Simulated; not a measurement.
Cm III, configuration [Rn] 5f8 (the NIST ground configuration). Method: Dirac Kohn-Sham, PBE, spin-unpolarised, spherical densities, point nucleus; open shells are shared between the two j in proportion to 2j + 1; computed with a radial shooting solver on a logarithmic mesh with Libxc functionals.

Spin-orbit splittings of the eigenvalues, e(l+1/2) - e(l-1/2), with zeta = 2 splitting/(2l+1) and mean radii in bohr:

| shell | occ. | splitting (eV) | zeta (eV) | <r> j=l-1/2 | <r> j=l+1/2 |
|---|---|---|---|---|---|
| 2p | 6 | ? | ? | 0.04253 | 0.05333 |
| 3p | 6 | 1106 | 737.1 | 0.1292 | 0.1486 |
| 3d | 10 | 218.5 | 87.38 | 0.1278 | 0.1334 |
| 4p | 6 | 294.4 | 196.3 | 0.2961 | 0.3337 |
| 4d | 10 | 53.27 | 21.31 | 0.3287 | 0.3397 |
| 4f | 14 | 14.38 | 4.109 | 0.3250 | 0.3304 |
| 5p | 6 | 73.20 | 48.80 | 0.6355 | 0.7155 |
| 5d | 10 | 10.88 | 4.352 | 0.7914 | 0.8194 |
| 5f | 8 | 1.317 | 0.3762 | 1.252 | 1.298 |
| 6p | 6 | 11.42 | 7.612 | 1.520 | 1.775 |
| 6d | 0 | 0.7106 | 0.2843 | 2.661 | 2.788 |

Estimate the 2p splitting.

Answer. 4745 eV (zeta = 3163 eV).

Timing: the calculation behind this needed 0.25 s of wall time on one thread (processor not recorded).
